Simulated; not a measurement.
Reactions of `[SiH3]C1=NCO1`.

Gas-phase electronic energies from the program, PBE0-D4/def2-TZVP geometries. CCSD(T)/CBS is the MP2 limit (def2-TZVPP, def2-QZVPP) plus CCSD(T) − MP2 in def2-TZVPP, frozen cores. This one scheme is used for every species. Functionals use def2-TZVPP. B3LYP here is the variant with VWN-RPA as its local correlation; programs differ in this. Elements past krypton have def2 core potentials. For As, Ge, Sb outer-core shells are correlated without core-valence functions, which leaves a few kJ/mol of doubt a bond. Scalar relativity is left out up to krypton. Each species was taken in one conformer, which may not be the lowest.

```json
{"reaction": "`[SiH3]C1=NCO1` + `[SiH3]C[AsH2]` → `[SiH3]C[AsH][SiH3]` + `C1=NCO1`", "ωB97X-V (eV)": "-0.31", "PBE0-D4 (eV)": "-0.39", "B3LYP-D4 (eV)": "-0.31", "CCSD(T)/CBS(def2) (eV)": "-0.33"}
{"reaction": "`[SiH3]C1=NCO1` + H₂ → `C1=NCO1` + SiH₄", "ωB97X-V (eV)": "-0.30", "PBE0-D4 (eV)": "-0.29", "B3LYP-D4 (eV)": "-0.26", "CCSD(T)/CBS(def2) (eV)": "-0.26"}
{"reaction": "`[SiH3]C1=NCO1` + `S[CH2][GeH3]` → `[SiH3]S[CH2][GeH3]` + `C1=NCO1`", "ωB97X-V (eV)": "-0.62", "PBE0-D4 (eV)": "-0.66", "B3LYP-D4 (eV)": "-0.60", "CCSD(T)/CBS(def2) (eV)": "-0.63"}
{"reaction": "`[SiH3]C1=NCO1` + `[BH2][GeH2][SiH3]` → `[BH2][GeH2][SiH2][SiH3]` + `C1=NCO1`", "ωB97X-V (eV)": "-0.15", "PBE0-D4 (eV)": "-0.25", "B3LYP-D4 (eV)": "-0.13", "CCSD(T)/CBS(def2) (eV)": "-0.14"}
{"reaction": "`[SiH3]C1=NCO1` + `[SiH3][SbH2]` → `[SiH3][SbH][SiH3]` + `C1=NCO1`", "ωB97X-V (eV)": "-0.45", "PBE0-D4 (eV)": "-0.55", "B3LYP-D4 (eV)": "-0.45", "CCSD(T)/CBS(def2) (eV)": "-0.50"}
{"reaction": "`[SiH3]C1=NCO1` + `[OH][GeH2][SiH3]` → `[OH][GeH]([SiH3])[SiH3]` + `C1=NCO1`", "ωB97X-V (eV)": "-0.24", "PBE0-D4 (eV)": "-0.32", "B3LYP-D4 (eV)": "-0.25", "CCSD(T)/CBS(def2) (eV)": "-0.25"}
```

Largest T1 diagnostic: 0.015, for `C1=NCO1`.

Wall times of runs on species here (2 to 13 atoms): PBE0-D4/def2-TZVPP single point (14 runs), 0.05 to 6 s each; B3LYP-D4/def2-TZVPP single point (14 runs), 0.1 to 9 s each; wB97X-V/def2-TZVPP single point (14 runs), 0.15 to 14 s each; PBE0-D4/def2-TZVP relaxation (14 runs), 0.15 s to 2.5 min each; CCSD(T)/def2-TZVPP single point (14 runs), 0.1 s to 6.6 min each; PBE0-D4/def2-TZVP vibrational analysis (11 runs), 0.15 s to 3.5 min each. They ran on 2 to 4 threads of various Arm Neoverse and Intel Xeon processors (where recorded). Some hosts were shared, so the times are rough. The program was a development build.
